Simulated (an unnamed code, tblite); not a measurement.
Cost and result up the ladder for cis-[MnF2(acac)2]- (C₁₀H₁₄F₂MnO₄⁻) (31 atoms). Charge -1, multiplicity 5. Geometry: PBE-D4/def2-SVP.

```xyz
31

Mn   -0.2388   -1.2800    0.9493
F    -1.5061   -0.9136    2.1614
F     0.0560   -2.9421    1.5273
O    -0.5175    0.5689    0.1804
C    -0.5127    1.6556    0.8531
C    -1.3379    2.7767    0.2419
C     0.1613    1.8774    2.0690
C     0.9928    0.9028    2.7007
C     1.6194    1.2552    4.0481
O     1.2500   -0.2414    2.2421
H    -1.2226    3.7437    0.7691
H    -1.0587    2.8996   -0.8250
H    -2.4074    2.4780    0.2568
H     0.0471    2.8595    2.5513
H     1.5533    2.3324    4.2998
H     2.6797    0.9310    4.0562
H     1.1008    0.6735    4.8399
O    -1.6148   -1.8215   -0.7174
C    -1.3428   -1.6012   -1.9264
C    -2.5273   -1.5623   -2.8910
C    -0.0375   -1.3783   -2.4574
C     1.1394   -1.3539   -1.6807
C     2.4793   -1.1663   -2.3783
O     1.2193   -1.4718   -0.4133
H    -3.1116   -0.6387   -2.6923
H    -2.2310   -1.5736   -3.9587
H    -3.1997   -2.4181   -2.6794
H     0.0642   -1.2415   -3.5441
H     2.3930   -1.1100   -3.4806
H     3.1558   -2.0019   -2.1035
H     2.9548   -0.2378   -1.9985
```

The unnamed code on 2 threads of AMD EPYC 7R13 on a shared host and a share (18 GiB) of an NVIDIA H100 80GB HBM3; xTB runs through tblite on one thread. Times are rough, summed over both states, and most runs start from the orbitals of an earlier one. PBE0-D4/def2-TZVP serves as the yardstick here, not as an exact answer. Differences are given only for rows in sets of like size (and for xTB, whose basis is part of the method), since another set adds its own error. The other state is a triplet at its own geometry.

The xTB rows come from tblite. Correlated methods freeze 21 core orbitals; core or outer-core shells of Mn are correlated, in sets that lack core-valence functions. The rows differ in basis, and correlated rows in double-zeta sets carry the largest basis error. Single mean-field runs in def2-TZVP are fitted with def2-universal-jkfit. The name describes the quintet; other states may take another shape.

Run but left out: HF/def2-SVP, HF/def2-TZVP, PBE-QIDH/def2-TZVP, MP2/def2-SVP (triplet: ⟨S²⟩ 2.23 to 2.36, where a pure state has 2.00).

Correlated methods converge slowly with the basis, most of all in double-zeta sets.

xTB has no spin-polarisation term.

```tsv
level	functions	triplet − quintet (eV)	difference from PBE0-D4/def2-TZVP (eV)	remarks
r2SCAN-D4/def2-TZVP	625	0.63	-0.42	HOMO above zero (triplet), spin-contaminated (⟨S²⟩ 2.24) (triplet)
PBE0-D4/def2-TZVP (with forces)	625	1.05	0.00	–
GFN1-xTB	101	-1.37	-2.42	–
RPA@PBE/def2-SVP	325	1.09	–	spin-contaminated (⟨S²⟩ 2.19) (triplet)
PBE-D4/def2-TZVP	625	0.27	-0.77	HOMO above zero (triplet), spin-contaminated (⟨S²⟩ 2.19) (triplet)
BLYP-D4/def2-TZVP (with forces)	625	0.27	-0.78	HOMO above zero (triplet), spin-contaminated (⟨S²⟩ 2.16) (triplet)
GFN2-xTB	87	-1.33	-2.38	–
```

Estimate how long each takes.

PBE-D4/def2-TZVP 9.8 s; BLYP-D4/def2-TZVP (with forces) 11 s; RPA@PBE/def2-SVP 13 s; r2SCAN-D4/def2-TZVP 15 s; PBE0-D4/def2-TZVP (with forces) 15 s. On shared hardware such times vary by a factor of up to 3.
